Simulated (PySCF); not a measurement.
Finite-field polarisability of Bi+ (bismuth, charge +1)

[Xe] 4f14 5d10 6s2 6p2, high-spin 3P determinant. Computed with PySCF 2.14 in aug-cc-pVTZ-PP with ECP60MDF (6s5p4d2f, 55 functions), with scalar relativity through the core potential. Frozen: 5s2 5p6 5d10. Energy changes in a uniform field (μhartree):

| axis | F (au) | HF | MP2 | CCSD | CCSD(T) |
| --- | --- | --- | --- | --- | --- |
| x | 0.0029 | -101.903 | -102.083 | -102.173 | -102.243 |
| x | 0.0058 | -407.705 | -408.427 | -408.784 | -409.063 |
| y | 0.0026 | -99.311 | -99.527 | -99.711 | -99.782 |
| y | 0.0052 | -397.471 | -398.332 | -399.067 | -399.353 |

By symmetry the remaining axis equals y.

Problem. Derive α along x at CCSD(T) from the two fields.

Solution. With ΔE = −αF²/2 − γF⁴/24, α = −(16 ΔE(F) − ΔE(2F))/(6F²) = 24.31 bohr³.

Problem. And the mean polarisability at each level?

Solution. The components xx, yy, zz at CCSD(T) are 24.31, 29.52, 29.52, the third axis being equal by symmetry to one of the two computed. Means: HF 27.66, MP2 27.72, CCSD 27.76, CCSD(T) 27.78 bohr³.

Spin-orbit coupling is strong in this species (close to jj coupling), so the high-spin LS determinant is a model state, not a physical level.
